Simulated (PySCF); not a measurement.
NMR data simulated for an unnamed compound:

$^{1}$H NMR (600 MHz, computed): δ 8.02 (d, 1H), 7.76 (m, 1H), 7.75 (m, 1H), 7.63 (m, 1H), 7.59 (m, 1H), 7.05 (m, 1H).

$^{13}$C{$^{1}$H} NMR (computed): δ 160.8 (C), 150.7 (CH), 134.1 (C), 128.6 (CH), 127.9 (CH), 126.2 (CH), 116.7 (CH), 113.2 (CH).

Non-relativistic Hamiltonian, single conformer, no solvent model. Coordinates at the GFN2-xTB level; shielding tensors at PBE0/pcSseg-1 (GIAO); PySCF.

δ = σ(ref) − σ, references computed at the same level: TMS for $^{1}$H (31.72 ppm), $^{13}$C (186.93 ppm).

Question: Which of these does the molecule contain: a heteroaromatic ring, a benzene ring, a CF3 group, a tert-butyl group, a C≡C triple bond?

Answer: 
- A heteroaromatic ring: yes.
- A benzene ring: yes.
- A CF3 group: no.
- A tert-butyl group: no.
- A C≡C triple bond: no.

The data belong to `C12=CC=CC=C1OC=C2`, C₈H₆O; they needn't prove each group on their own.

Carbon signals by region: 1 in the far downfield region (above 160 ppm), 7 in the sp2 and nitrile region (100–160 ppm). Above 160 ppm: 160.8, ring-fusion aromatic carbon.

Shifts are as computed. Against solution values, carbons near 30 ppm lie about +3 ppm off and those near 130 ppm about +5 ppm. Of 1211 compounds with measured shifts, 218 miss one by over three times the rms of a fit or turn the order of signals round; such compounds aren't used in these exercises. Multiplicities follow the n + 1 count of equivalent neighbours, as no J values were calculated; m marks all less simple cases, F and P coupling included.

Run time: the PBE0/pcSseg-1 NMR shielding run behind this (15 atoms in its input) took 19 s of wall time on one thread (processor not recorded).
